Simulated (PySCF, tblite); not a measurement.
Isomers of C8H11P, one GFN2-xTB conformer each. Single-point energies are computed at PBE0/pcSseg-1 (PySCF, gas phase, no added dispersion term), electronic only.

```csv
SMILES,GFN2-xTB relative energy (kJ/mol)
CPc1ccccc1C,0.0
CPc1cccc(C)c1,1.8
C=CCP(C#CC)C=C,321.9
C=Cp1c(C)ccc1C,151.0
CCc1pcccc1C,22.0
C1=CP(C2CC2)C=CC1,164.7
CC(C)c1ccpcc1,28.4
CCc1ccc(C)cp1,16.3
```

Conformers: `[CH3:1][PH:2][c:3]1[cH:4][cH:5][cH:6][cH:7][c:8]1[CH3:9]` with C1–P2–C3–C4 94°; `[CH3:1][PH:2][c:3]1[cH:4][cH:5][cH:6][c:7]([CH3:8])[cH:9]1` with C1–P2–C3–C4 -103°; `[CH2:1]=[CH:2][CH2:3][P:4]([C:5]#[C:6][CH3:7])[CH:8]=[CH2:9]` with C1–C2–C3–P4 -111°, C2–C3–P4–C5 173°, C3–P4–C8–C9 128°; `[CH2:1]=[CH:2][p:3]1[c:4]([CH3:5])[cH:6][cH:7][c:8]1[CH3:9]` with C1–C2–P3–C4 135°; `[CH3:1][CH2:2][c:3]1[p:4][cH:5][cH:6][cH:7][c:8]1[CH3:9]` with C1–C2–C3–P4 -2°; `[CH:1]1=[CH:2][P:3]([CH:4]2[CH2:5][CH2:6]2)[CH:7]=[CH:8][CH2:9]1` with C2–P3–C4–C5 -97°, C1–C2–P3–C4 -133°, P3–C4–C5–C6 -108°, C2–P3–C7–C8 34°, C7–C8–C9–C1 -35°; `[CH3:1][CH:2]([CH3:3])[c:4]1[cH:5][cH:6][p:7][cH:8][cH:9]1` with C1–C2–C4–C5 -62°; `[CH3:1][CH2:2][c:3]1[cH:4][cH:5][c:6]([CH3:7])[cH:8][p:9]1` with C1–C2–C3–C4 -84°.

Q: What does PBE0/pcSseg-1 give for the same structures?

A: 
```json
{"SMILES": "CPc1cccc(C)c1", "PBE0/pcSseg-1 E (Eh)": "-652.26371", "PBE0/pcSseg-1 (kJ/mol)": "0.0", "GFN2-xTB (kJ/mol)": "1.8", "point group": "C1"}
{"SMILES": "CPc1ccccc1C", "PBE0/pcSseg-1 E (Eh)": "-652.26225", "PBE0/pcSseg-1 (kJ/mol)": "3.8", "GFN2-xTB (kJ/mol)": "0.0", "point group": "C1"}
{"SMILES": "CCc1ccc(C)cp1", "PBE0/pcSseg-1 E (Eh)": "-652.26031", "PBE0/pcSseg-1 (kJ/mol)": "8.9", "GFN2-xTB (kJ/mol)": "16.3", "point group": "C1"}
{"SMILES": "CC(C)c1ccpcc1", "PBE0/pcSseg-1 E (Eh)": "-652.25769", "PBE0/pcSseg-1 (kJ/mol)": "15.8", "GFN2-xTB (kJ/mol)": "28.4", "point group": "Cs"}
{"SMILES": "CCc1pcccc1C", "PBE0/pcSseg-1 E (Eh)": "-652.25698", "PBE0/pcSseg-1 (kJ/mol)": "17.7", "GFN2-xTB (kJ/mol)": "22.0", "point group": "near Cs"}
{"SMILES": "C=Cp1c(C)ccc1C", "PBE0/pcSseg-1 E (Eh)": "-652.21270", "PBE0/pcSseg-1 (kJ/mol)": "133.9", "GFN2-xTB (kJ/mol)": "151.0", "point group": "Cs"}
{"SMILES": "C1=CP(C2CC2)C=CC1", "PBE0/pcSseg-1 E (Eh)": "-652.19524", "PBE0/pcSseg-1 (kJ/mol)": "179.8", "GFN2-xTB (kJ/mol)": "164.7", "point group": "Cs"}
{"SMILES": "C=CCP(C#CC)C=C", "PBE0/pcSseg-1 E (Eh)": "-652.14581", "PBE0/pcSseg-1 (kJ/mol)": "309.6", "GFN2-xTB (kJ/mol)": "321.9", "point group": "C1"}
```

GFN2-xTB puts CPc1ccccc1C lowest instead; measured from each level's own lowest isomer, the values differ by up to 17.1 kJ/mol (C=Cp1c(C)ccc1C: 151.0 against 133.9). As drawn, the lowest has an aromatic ring, which the highest lacks; the highest has a C≡C bond and a C=C bond outside aromatic rings, which the lowest lacks. Neighbours about 10 kJ/mol apart or less (CPc1cccc(C)c1 and CPc1ccccc1C; CPc1ccccc1C and CCc1ccc(C)cp1; CCc1ccc(C)cp1 and CC(C)c1ccpcc1; CC(C)c1ccpcc1 and CCc1pcccc1C) can change places with a better method, another conformer or zero-point energy.

Q: Which frontier levels, dipoles and rotational constants go with these structures?

A: 
```csv
SMILES,"HOMO (eV, PBE0/pcSseg-1)",LUMO (eV),dipole (D),"A, B, C (MHz)"
CPc1cccc(C)c1,-6.56,-0.41,1.39,"2518, 894.6, 728.6"
CPc1ccccc1C,-6.62,-0.40,1.20,"2318, 1089, 838.2"
CCc1ccc(C)cp1,-6.77,-1.34,1.81,"2958, 909.6, 745.6"
CC(C)c1ccpcc1,-6.88,-1.33,2.29,"3160, 827.7, 763.0"
CCc1pcccc1C,-6.86,-1.22,1.89,"1899, 1394, 815.9"
C=Cp1c(C)ccc1C,-6.15,-0.91,0.97,"1595, 1515, 885.0"
C1=CP(C2CC2)C=CC1,-6.27,0.09,1.17,"3433, 917.4, 786.8"
C=CCP(C#CC)C=C,-6.42,-0.27,1.75,"2236, 741.6, 629.7"
```

Q: What happens when harmonic zero-point energies from GFN2-xTB frequencies are added?

A: 
```tsv
SMILES	ZPE (kJ/mol)	electronic (kJ/mol)	with ZPE (kJ/mol)
CPc1cccc(C)c1	422.0	0.0	0.0
CPc1ccccc1C	422.6	3.8	4.4
CCc1ccc(C)cp1	432.2	8.9	19.1
CC(C)c1ccpcc1	433.9	15.8	27.7
CCc1pcccc1C	433.1	17.7	28.8
C=Cp1c(C)ccc1C	421.2	133.9	133.1
C1=CP(C2CC2)C=CC1	428.1	179.8	185.9
C=CCP(C#CC)C=C	413.5	309.6	301.1
```

The zero-point energies span 20.4 kJ/mol. The order is unchanged.

Wall times with 20 atoms in the input, where recorded: PBE0/pcSseg-1 NMR shielding in PySCF (8 runs), 29 s to 1.9 min each. They ran on one thread of various Arm Neoverse and Intel Xeon processors (where recorded). The times give a sense of scale. Some hosts were shared, so the times are rough.
